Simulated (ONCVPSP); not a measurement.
# Mo (Z = 42): ONCV pseudisation with LDA (Perdew-Wang 92), scalar-relativistic reference atom.

molybdenum, optimised norm-conserving Vanderbilt (ONCV), made with ONCVPSP 4.0.1 (LDA (Perdew-Wang 92), scalar-relativistic). Core [Kr], reference 4d5 5p1. Waves: s scattering state at 0.09 Ha: rc 2.95 bohr, ncon 4, nbas 7, qcut 1.9 1/bohr, 2 projectors, debl 2.5 Ha; 5p: rc 3.60 bohr, ncon 3, nbas 7, qcut 2.6 1/bohr, 1 projector; 4d: rc 1.60 bohr, ncon 4, nbas 7, qcut 6 1/bohr, 3 projectors, debl 2.7 Ha. Local part: polynomial inside 1.10 bohr (lpopt 5, dvloc0 0 Ha). Core correction: none.

In the s channel the program set the typed energies aside and used 0.050, 2.550 Ha.

All-electron outer shells of the reference configuration (LDA (PZ), scalar-relativistic, ld1.x):

| shell | level (eV) | outermost node (bohr) | outermost maximum (bohr) |
| --- | --- | --- | --- |
| 4p | -39.95 | 0.52 | 1.06 |
| 4d | -5.20 | 0.53 | 1.38 |
| 5p | -1.90 | 1.54 | 3.91 |

(1) Estimate the cutoffs (Ha) at which the residual kinetic energy of the hardest occupied pseudo-wave falls to 1 and 0.1 mHa per electron.

(2) Does the potential have ghost states?

(3) Which valence shell sets the plane-wave cutoff?

Results:

(1) 19 Ha and 56 Ha.

(2) Ghosts flagged at negative energy: s at -107.1 eV, p at -87.3 eV (a further GHOST(-) flag falls on a real empty level of the atom); GHOST(+) flagged for s at 91.1 eV. A true bound ghost makes a file unfit for plane-wave use.

(3) 4d: 19 Ha for 1 mHa per electron, against 1 Ha for 5p.

Its largest configuration-test error is +13 meV (4d5 5s1 5p0). 2 of 4 tests not solved or not reliable.

Cost: the ONCVPSP run behind this took 5 s of wall time on one thread (processor not recorded).
